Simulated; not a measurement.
Results of a calculation; reference values are marked as such.
Eu XIX, configuration [Kr] 4d9 (the NIST ground configuration). Code: a radial shooting solver on a logarithmic mesh with Libxc functionals. Model: Dirac Kohn-Sham, BLYP, spin-unpolarised, spherical densities, finite nucleus; open shells fill j = l - 1/2 first; Fermi nuclear charge, rms radius 5.1115 fm.

X-ray form factor f0, the Fourier transform of the density (f0(0) = 45):

sin(theta)/lambda (1/angstrom),f0 (electrons)
0.05,44.858
0.1,44.435
0.15,43.746
0.2,42.813
0.25,41.663
0.3,40.333
0.4,37.279
0.5,33.961
0.6,30.659
0.8,24.883
1,20.704
1.25,17.360
1.5,15.108
2,11.421

Cost: the calculation behind this took 0.09 s of wall time on one thread (processor not recorded).
